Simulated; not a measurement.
Q: The mean radii <r> (bohr) of the occupied orbitals of an atom or ion are listed with their occupations. Calculated with a radial shooting solver on a logarithmic mesh with Libxc functionals: scalar-relativistic Kohn-Sham, BLYP, spin-unpolarised, spherical densities, finite nucleus; Fermi nuclear charge, rms radius of each element as measured or else 0.836 A^(1/3) + 0.57 fm.

orbital  occ.      <r>
1s          2  0.01240
2s          2  0.05199
2p          6  0.04935
3s          2   0.1343
3p          6   0.1399
3d         10   0.1277
4s          2   0.2880
4p          6   0.3124
4d         10   0.3221
4f         14   0.3109
5s          2   0.5685
5p          6   0.6276
5d          5   0.6866
7d          1    1.835

Name the element and its charge.

A: Z = 98, californium, charge +24: Cf24+ in [Xe] 4f14 5d5 7d1. The 1s radius gives Z: for a bare nucleus <r> = (2 gamma + 1)/(2Z) with gamma = sqrt(1 - (Z/c)^2), 0.01223 bohr for Z = 98, and screening makes it slightly larger (0.01240 here). The occupations add up to 74, and the charge is Z minus that.

Run time: the run behind this needed 0.17 s of wall time on one thread (processor not recorded).
